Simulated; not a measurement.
C2H7FOSeSi can be A, `CO[SiH](F)[Se]C`, or B, `CO[Si](C)(F)[SeH]`.

Program: an electronic-structure code. Geometries: PBE0-D4/def2-TZVP. ΔE: electronic, gas phase. CCSD(T)/CBS adds triple-zeta CCSD(T) − MP2 to the extrapolated MP2 energy (def2 sets, frozen cores). DFT in def2-TZVPP. B3LYP here is the variant with VWN-RPA as its local correlation; programs differ in this. For Se outer-core shells are correlated without core-valence functions, which leaves a few kJ/mol of doubt a bond. Scalar relativity is left out up to krypton. One conformer a species, not always the lowest.

Q: Which is lower in electronic energy at CCSD(T)/CBS, and by how much? (Estimate.)

A: The calculation gave: B, by 61.2 kJ/mol.

Q: Give E(B) − E(A) in kJ/mol with ωB97M-V, CCSD(T)/def2-TZVPP, HF/def2-TZVPP, B3LYP-D4, PBE-D4, MP2/def2-TZVPP, PBE0-D4. (Best estimate.)

A: The calculation gave: ωB97M-V -64.7, CCSD(T)/def2-TZVPP -60.2, HF/def2-TZVPP -57.8, B3LYP-D4 -60.3, PBE-D4 -60.2, MP2/def2-TZVPP -59.4, PBE0-D4 -63.0. None reverses the order clearly.

Largest T1 diagnostic: 0.011.

Wall times of runs on species here (13 atoms): PBE0-D4/def2-TZVPP single point (2 runs), 2.4 to 8 s each; PBE0-D4/def2-TZVP relaxation (2 runs), 66 s to 1.7 min each. They ran on one NVIDIA H100 GPU, with 2 threads of AMD EPYC 7R13. The hosts and some GPUs were shared, so the times are rough. The program was a development build.
